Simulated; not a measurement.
All-electron atom: Cd IV in [Kr] 4d9. All-electron calculation, scalar-relativistic Kohn-Sham, Wu-Cohen GGA, spin-polarised, spherical densities, finite nucleus; open shells are filled with parallel spins first (spin-orbit coupling, left out, can overturn this in heavy ions); Fermi nuclear charge, rms radius 4.6087 fm. Program: a radial shooting solver on a logarithmic mesh with Libxc functionals.

Local quantities along the radius. ELF = 1/(1 + alpha^2) is the electron localisation function; alpha = (tau - tau_W)/tau_unif compares the Pauli kinetic energy density with that of the uniform gas (summed over spins). tau is taken from the large components.

```
   r/bohr * ELF (the largest magnitude, 0.999, reaches the edge; | marks zero)
 0.001836 |                                                      *
 0.002429 |                                                      *
 0.003214 |                                                      *
 0.004253 |                                                      *
 0.005627 |                                                      *
 0.007505 |                                                      *
  0.00993 |                                                      *
  0.01314 |                                                     *
  0.01739 |                                                    *
    0.023 |                                                *
  0.03044 |                                  *
  0.04027 |                  *
  0.05328 |                   *
   0.0705 |                                *
  0.09328 |                                         *
   0.1234 |                                  *
   0.1633 |                 *
   0.2178 |                       *
   0.2882 |                                        *
   0.3813 |                                      *
   0.5045 |             *
   0.6675 |                  *
   0.8832 |                                        *
    1.169 |                                      *
    1.546 |                       *
    2.046 |       *
    2.707 |*
    3.582 *
    4.739 *
```

On this mesh the ELF has minima near r = 0.047, 0.19, 0.58 bohr, which separate the shells, and maxima near 0.093 (0.76), 0.33 (0.77), 1.0 (0.76).

Timing: the run behind this took 0.2 s (wall time) on one thread of Intel Xeon Platinum 8375C. The host was shared, so the time is rough.
